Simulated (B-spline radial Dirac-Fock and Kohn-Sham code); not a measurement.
# Compton profile of Lr⁸²⁺

System: the Lr⁸²⁺ ion, configuration [Ar] 3d3.

Model: the impulse approximation on relativistic Hartree-Fock (Dirac-Fock) wave functions, averaged over the configuration. Program: a B-spline atomic structure program. pz is in atomic units of momentum; subshell profiles are per electron, for a selection of subshells; open shells are spread over both j values by their weights.

```tsv
pz	J total	J 3s1/2	J 3p3/2	J 3d5/2
0	0.4570	0.0460	0.0304	0.0202
1	0.4559	0.0455	0.0304	0.0202
1.2	0.4555	0.0453	0.0304	0.0202
1.4	0.4549	0.0450	0.0304	0.0202
1.6	0.4543	0.0448	0.0304	0.0202
1.8	0.4535	0.0444	0.0304	0.0202
2	0.4527	0.0441	0.0304	0.0202
2.5	0.4503	0.0431	0.0303	0.0202
3	0.4474	0.0418	0.0303	0.0202
4	0.4398	0.0389	0.0301	0.0202
5	0.4300	0.0354	0.0297	0.0202
7	0.4043	0.0276	0.0282	0.0201
10	0.3530	0.0166	0.0238	0.0197
15	0.2571	0.00620	0.0133	0.0173
20	0.1800	0.00394	0.00545	0.0130
30	0.09801	0.00329	0.00161	0.00499
40	0.05885	0.00142	0.00150	0.00153
60	0.02343	0.000167	0.000616	0.000146
100	0.006308	0.000107	5.96e-05	3.41e-06
```

J(0) = 0.4570. The 3p3/2 subshell gives the largest part, 27 %.

Mean momentum ⟨p⟩ by subshell (a.u.): 1s1/2 142, 2s1/2 50.4, 2p1/2 64.5, 2p3/2 47.7, 3s1/2 25.7, 3p1/2 30.3, 3p3/2 25.4, 3d3/2 30.2, 3d5/2 28.9.

Values without a named source are computed, but for edge energies of neutral atoms, which are taken from tables.
